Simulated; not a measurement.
Candidate structures and what became of them. GeI4. Multiplicity 1 throughout.

Method: PBE0/def2-TZVP with def2 ECPs, restricted as run.

```json
[
 {"": "A", "start": "trigonal monopyramidal", "first stationary point": "minimum", "final structure": "same bonds, tetrahedral", "point group": "Td", "ΔE (kcal/mol)": "0.0"},
 {"": "B", "start": "tetrahedral", "first stationary point": "minimum", "final structure": "same bonds, tetrahedral", "point group": "Td", "ΔE (kcal/mol)": "0.0"},
 {"": "C", "start": "square planar", "first stationary point": "first-order saddle (D4h; square planar; against the end: Ge–I 2.59 against 2.51 Å; sorted bond angles differing by up to 71°)", "final structure": "same bonds, tetrahedral", "point group": "Td", "ΔE (kcal/mol)": "0.0"},
 {"": "D", "start": "seesaw", "first stationary point": "minimum", "final structure": "same bonds, tetrahedral", "point group": "Td", "ΔE (kcal/mol)": "0.0"}
]
```

A symmetric start tends to keep its symmetry and may stop on a saddle point; such points were followed down their imaginary modes. ΔE is the electronic energy of the final structure above the lowest one found. Bonds are judged by distance (1.2 times the sum of covalent radii, 1.32 for bridging hydrogen, 1.5 where pieces are held stiffly; atoms across a flat four-ring of two O, N, S or halogen bridges, and doubly bridged s-block atoms, are not joined). An optimiser finds the nearest stationary point, so a lower structure may exist.
